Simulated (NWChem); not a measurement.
```json
[
 {"": "A", "SMILES": "[CH3][ZrH3]", "formula": "CH6Zr", "geometry optimised at": "PBE0/def2-SVP"},
 {"": "B", "SMILES": "F[SiH2][SeH]", "formula": "SiH3SeF", "geometry optimised at": "B3LYP/6-31G* (spherical d)"},
 {"": "C", "SMILES": "[NH3]->[Ag][Cl]", "formula": "AgNH3Cl", "geometry optimised at": "PBE0/def2-SVP"},
 {"": "D", "SMILES": "[MgH][SeH]", "formula": "MgH2Se", "geometry optimised at": "PBE-D3(BJ)/def2-SVP"}
]
```

Problem. Rank by lowest singlet excitation energy, lowest first, as NWChem gives it at CAM-B3LYP/def2-SVP, full TDDFT; def2 core potentials past Kr. Flexible species stand in one conformer each, which need not be the lowest.

Solution. A (4.28 eV), D (4.64 eV), C (4.93 eV), B (5.73 eV)
